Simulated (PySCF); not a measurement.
**Stretching AcP**

Set-up: basis Ac ANO-RCC-VDZP, P ANO-RCC-VDZP; spin-free X2C with a Gaussian nucleus; PySCF 2.14. Energies in eV from Ac (6d1 7s2) + P in their ground configurations at the same level. State: singlet, about 0.1 electrons in the 5f shell (Mulliken).

All columns are PBE0. A positive dipole means Ac(−)P(+).

```csv
R (Å),E (eV),μ (D),Mulliken charge on Ac (basis-dependent),HOMO (eV),LUMO (eV),Mayer bond order,⟨S²⟩
2.174,-1.424,-5.30,0.40,-4.24,-2.36,3.27,0.00
2.275,-2.267,-6.07,0.38,-4.42,-2.42,3.24,0.00
2.376,-2.732,-6.72,0.37,-4.57,-2.48,3.21,0.00
2.452,-2.896,-7.14,0.36,-4.67,-2.53,3.18,0.00
2.528,-2.939,-7.51,0.36,-4.73,-2.58,3.16,0.00
2.604,-2.888,-7.83,0.36,-4.63,-2.64,3.13,0.00
2.705,-2.712,-8.18,0.37,-4.52,-2.71,3.09,0.00
2.831,-2.376,-8.52,0.38,-4.42,-2.81,3.03,0.00
2.983,-1.877,-8.81,0.39,-4.33,-2.92,2.94,0.00
3.185,-1.155,-9.03,0.40,-4.28,-3.07,2.80,0.00
```

A fit through these points gives, at Re = 2.521 Å, μ = -7.48 D and dμ/dR = -4.55 D/Å; the reduced mass is 27.26 u.

Q: How strong is the fundamental in the double-harmonic approximation, I = 42.26·(dμ/dR)²/μred km/mol?

A: I = 42.26·(-4.55)²/27.26 = 32.1 km/mol at PBE0.

These are scalar-relativistic numbers at best; spin–orbit coupling would shift them, the dissociation energy most.
